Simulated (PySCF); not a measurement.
A PySCF script (with the pyscf-properties extension) for the NMR shieldings of `COB[C@@H](C)CCBr`, C$_{5}$H$_{12}$BBrO, on a GFN2-xTB geometry:

```python
import basis_set_exchange as bse
import numpy as np
from pyscf import gto, dft
from pyscf.prop import nmr

atoms = """
C     2.798915   -1.443385   -0.230716
O     1.709277   -0.724785    0.287625
B     1.004465    0.174023   -0.389661
C    -0.216029    0.857228    0.406841
C    -0.807745    2.075922   -0.307470
C    -1.305981   -0.164248    0.777226
C    -2.031463   -0.768887   -0.408516
Br   -0.862410   -1.878457   -1.506640
H     2.538615   -2.504219   -0.250361
H     3.658477   -1.295597    0.426878
H     3.051216   -1.118932   -1.243509
H     1.302596    0.508877   -1.484820
H     0.183832    1.206979    1.366387
H    -0.061318    2.863826   -0.369292
H    -1.111091    1.835624   -1.323857
H    -1.671823    2.465072    0.230887
H    -2.067883    0.320124    1.398934
H    -0.849280   -0.962259    1.367340
H    -2.836513   -1.428198   -0.083895
H    -2.431007   -0.008029   -1.076116
"""
names = dict.fromkeys(["C", "O", "B", "Br", "H"], "pcSseg-1")
basis = {el: gto.basis.parse(bse.get_basis(n, elements=[el], fmt="nwchem")) for el, n in names.items()}
mol = gto.M(atom=atoms, basis=basis, charge=0, verbose=0)
mf = dft.RKS(mol, xc="PBE0")
mf.grids.level = 2
mf.grids.alignment = dft.numint.BLKSIZE   # the property module wants whole blocks of grid points
mf.conv_tol = 1e-9
mf.kernel()

calc = nmr.RKS(mf)   # GIAO
C = mf.mo_coeff
Co = C[:, mf.mo_occ > 0]
resp = mf.gen_response(singlet=True, hermi=2)
def vind(x):   # induced exchange potential for any number of trial vectors
    d = np.einsum("pi,xij,qj->xpq", C, 2 * x.reshape(-1, C.shape[1], Co.shape[1]), Co, optimize=True)
    return np.einsum("xpq,pi,qj->xij", resp(d - d.transpose(0, 2, 1)), C, Co, optimize=True).ravel()
mo1, _ = nmr.rhf.solve_mo1(calc, with_cphf=vind)
sigma = calc.kernel(mo1)
for i, s in enumerate(sigma):   # ppm
    print("%2d %-2s %9.2f" % (i, mol.atom_pure_symbol(i), np.trace(s) / 3))
```

Question: What are the results?

Answer: 
```
 0 C     124.62
 1 O     164.54
 2 B      53.58
 3 C     160.17
 4 C     170.21
 5 C     142.43
 6 C     142.12
 7 Br   2298.52
 8 H      27.52
 9 H      27.46
10 H      27.81
11 H      26.28
12 H      30.58
13 H      30.42
14 H      30.44
15 H      31.13
16 H      29.89
17 H      29.26
18 H      28.07
19 H      28.08
```

These numbers come from an equivalent density-fitted implementation of the same equations, which agrees with the script to about 0.01 ppm for H and up to a few tenths of a ppm for heavy atoms, so last digits may differ.

Relativistic effects, spin–orbit coupling among them, are left out; they matter for Br and for the light atoms bonded to it.

Size and cost of the density-fitted run: 220 basis functions, 56 s wall time on 1 thread of an Arm Neoverse V1, shared host; peak memory 0.92 GiB.
